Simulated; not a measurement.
All-electron atom: Hs5+ in [Rn] 5f14 6d3.

Method: scalar-relativistic Kohn-Sham, PBE, spin-polarised, spherical densities, finite nucleus; open shells are filled with parallel spins first (spin-orbit coupling, left out, can overturn this in heavy ions); Fermi nuclear charge, rms radius 5.97 fm (estimated from 0.836 A^(1/3) + 0.57 fm); computed with a radial shooting solver on a logarithmic mesh with Libxc functionals.

Energy parts (eV):
part                       energy
total                 -1157024.10
kinetic                1485999.66
electron-nucleus      -3037039.11
Hartree                 411282.23
exchange-correlation    -17266.89

Orbitals (lengths in bohr, moments of r in powers of bohr):
orbital  occ.  eigenvalue (eV)      <r>      <r^2>
1s down     1        -174182.9  0.01051  0.0001598
1s up       1        -174182.9  0.01051  0.0001598
2s up       1        -34875.02  0.04408   0.002334
2s down     1        -34874.91  0.04408   0.002334
2p up       3        -26886.08  0.04359   0.002340
2p down     3        -26885.98  0.04359   0.002340
3s up       1        -9287.599   0.1147    0.01511
3s down     1        -9287.563   0.1147    0.01511
3p up       3        -7143.485   0.1231    0.01764
3p down     3        -7143.448   0.1231    0.01764
3d up       5        -5736.992   0.1133    0.01498
3d down     5        -5736.918   0.1133    0.01498
4s up       1        -2633.174   0.2449    0.06771
4s down     1        -2633.087   0.2449    0.06771
4p up       3        -1938.140   0.2720    0.08395
4p down     3        -1938.063   0.2720    0.08395
4d up       5        -1402.323   0.2808    0.09054
4d down     5        -1402.230   0.2808    0.09053
4f up       7        -889.5868   0.2679    0.08286
4f down     7        -889.4982   0.2679    0.08285
5s up       1        -695.6075   0.4874     0.2656
5s down     1        -695.3922   0.4875     0.2657
5p up       3        -467.1379   0.5600     0.3519
5p down     3        -466.9548   0.5601     0.3519
5d up       5        -275.9009   0.6367     0.4594
5d down     5        -275.7210   0.6364     0.4589
6s up       1        -162.1761    1.022      1.163
6s down     1        -161.1608    1.017      1.151
6p up       3        -104.0104    1.267      1.790
6p down     3        -102.0887    1.258      1.767
5f up       7        -100.5250   0.7982     0.7467
5f down     7        -100.0624   0.7935     0.7365
6d up       3         -57.7824    1.693      3.220
6d down     0         -55.2321    1.694      3.231

The highest occupied level is 6d up at -57.782 eV. Summed over all electrons, <r^2> = 43.27 bohr^2, which gives a Langevin (diamagnetic) susceptibility term of -34.3 x 10^-6 cm^3/mol.

Time and hardware: the calculation behind this took 0.62 s on one thread (processor not recorded).
